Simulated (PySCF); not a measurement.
How methods differ on the ionisation energy of At⁵⁴⁺

At⁵⁴⁺ [Ar] 3d10 4s2 4p1 [4p1/2^1, M_J = 1/2] → At⁵⁵⁺ [Ar] 3d10 4s2, as a difference of total energies. All numbers are calculated (PySCF 2.14, the two-component X2C-1e Hamiltonian, in an even-tempered Gaussian basis (16 s from 8.6 bohr⁻², ratio 2.8; 13 p from 11 bohr⁻², ratio 2.8; 8 d from 20 bohr⁻², ratio 2.8; 4 f from 46 bohr⁻², ratio 3)). Correlated levels: [Ne] frozen; the 72 highest virtual spinors dropped. "Screened" scales the spin-orbit matrix elements by Boettger's factors to mimic the two-electron term; Breit and QED terms are absent.

```
                    method  ionisation energy (eV)
           GHF (spin-free)                  3231.0
          GMP2 (spin-free)                  3231.9
 GHF (screened spin-orbit)                  3378.1
GMP2 (screened spin-orbit)                  3378.7
```

Breit and QED terms and the two-electron picture change are absent.

The spin-free rows lack the spin-orbit shift.

For comparison: 3388 ± 5 eV (theoretical estimate listed by NIST; NIST Atomic Spectra Database, ionization energies).
